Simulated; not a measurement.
The numbers below are computed, except where a source is named.
The mean radii <r> (bohr) of the occupied orbitals of an atom or ion are listed with their occupations. Code: a radial shooting solver on a logarithmic mesh with Libxc functionals. Model: Dirac Kohn-Sham, PBE, spin-unpolarised, spherical densities, finite nucleus; Fermi nuclear charge, rms radius of each element as measured or else 0.836 A^(1/3) + 0.57 fm.

orbital  occ.      <r>
1s1/2       2  0.01218
2s1/2       2  0.04917
2p1/2       2  0.03916
2p3/2       1  0.04977

Name the element and its charge. Open shells, if any, fill j = l - 1/2 first.

Answer. Z = 99, einsteinium, charge +92: Es92+ in [He] 2s2 2p3. The 1s radius gives Z: for a bare nucleus <r> = (2 gamma + 1)/(2Z) with gamma = sqrt(1 - (Z/c)^2), 0.01203 bohr for Z = 99, and screening makes it slightly larger (0.01218 here). The occupations add up to 7, and the charge is Z minus that.

The calculation behind this took 0.04 s on one thread (processor not recorded).
